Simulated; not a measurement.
Computed with an electronic-structure code on PBE0-D4/def2-TZVP structures; ΔE is electronic, products minus reactants. CBS: MP2 limit from def2 TZ/QZ plus the TZ coupled-cluster correction, frozen cores. DFT in def2-TZVPP. B3LYP here is the variant with VWN-RPA as its local correlation; programs differ in this. Each species was taken in one conformer, which may not be the lowest.

`CBCOC` + `NC[SiH3]` → `CBNC[SiH3]` + `COC`  (ligand exchange at a B–C bond)

| level | ΔE (kJ/mol) |
| --- | --- |
| PBE-D4 | -142.4 |
| r2SCAN-D4 | -141.9 |
| B3LYP-D4 | -145.0 |
| B2PLYP | -145.4 |
| PBE | -141.8 |
| PBE0 | -140.7 |
| SCS-MP2/def2-QZVPP | -145.1 |
| HF/CBS(def2) | -139.0 |

(1) What does CCSD(T)/CBS give? (Estimate.)

Largest T1 diagnostic among the species: 0.012.

## Answers

(1) The calculation gave: -142.7 kJ/mol. The listed levels differ from it by 0.3, 0.8, -2.3, -2.7, 0.9, 2.0, -2.4, 3.7 kJ/mol.

In def2-TZVPP, CCSD(T) changes the Hartree–Fock value by −6.0 kJ/mol (the triples alone add −1.9 kJ/mol) and MP2 changes it by −8.1 kJ/mol.

CCSD(T)/CBS has its own doubt, a few kJ/mol and more with outer-core shells, so smaller differences from it don't rank the levels.

Wall times of runs on species here (9 to 15 atoms): PBE-D4/def2-TZVPP single point (4 runs), 1.1 to 2.2 s each; CCSD(T)/def2-TZVPP single point (4 runs), 17 s to 3.5 min each. They ran on 2 to 4 threads of various Arm Neoverse and Intel Xeon processors. The hosts were shared, so the times are rough. The program was a development build.
